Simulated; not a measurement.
Reactions of silanol.

Program: an electronic-structure code. Geometries: PBE0-D4/def2-TZVP. ΔE: electronic, gas phase. CBS: MP2 limit from def2 TZ/QZ plus the TZ coupled-cluster correction, frozen cores. This one scheme is used for every species, atoms too. DFT in def2-TZVPP. No spin–orbit coupling; open shells (•) take unrestricted orbitals. Spin–orbit coupling would lower the free atoms: a little for Cl, O, Si. For Mg outer-core shells are correlated without core-valence functions, so the limit isn't a true one: a few kJ/mol of doubt a bond, and 10 to 20 or more in all where bonds break to atoms. One conformer a species, not always the lowest.

| reaction | PBE0-D4 (kJ/mol) | r2SCAN-D4 (kJ/mol) |
| --- | --- | --- |
| `O[SiH3]` + `[NH2][Mg][OH]` → `[NH2][Mg][O][SiH3]` + H₂O | -38 | -37 |
| `O[SiH3]` + `C1O[SiH2][SiH2]1` → `[SiH3][SiH]1OC[SiH2]1` + H₂O | 64 | 77 |
| `O[SiH3]` + `OC1[SiH2]S1` → `[SiH3]OC1[SiH2]S1` + H₂O | 5 | 7 |
| `O[SiH3]` → `[OH]`• + `[SiH3]`• | 509 | 507 |
| `O[SiH3]` → 4 H• + O• + Si• | 1888 | 1922 |
| `O[SiH3]` + `COB(O)O` → `COB(O)O[SiH3]` + H₂O | 9 | 9 |
| `O[SiH3]` + Cl• → `O[SiH2]`• + HCl | -52 | -56 |
| `O[SiH3]` + H• → `O[SiH2]`• + H₂ | -51 | -63 |
| `O[SiH3]` + `CC[SiH2]O` → `CC[SiH2]O[SiH3]` + H₂O | -21 | -19 |
| `O[SiH3]` → H• + `O[SiH2]`• | 387 | 387 |

Give the CCSD(T)/CBS values in the same order. (An estimate is asked.)

The calculation gave: -43, 79, 1, 537, 1943, 5, -39, -49, -25, 412 kJ/mol.

Largest T1 diagnostic: 0.015, for `O[SiH2]`•.

Wall times of runs on species here (2 to 15 atoms): PBE0-D4/def2-TZVPP single point (17 runs), 0.05 to 7 s each on 2 to 4 threads, plus one NVIDIA H100 GPU for 2 of the runs; PBE0-D4/def2-TZVP vibrational analysis (14 runs), 0.15 s to 3.1 min each on 2 to 4 threads. They ran on various AMD EPYC, Arm Neoverse and Intel Xeon processors (where recorded). Some hosts and some GPUs were shared with other jobs. The program was a development build.
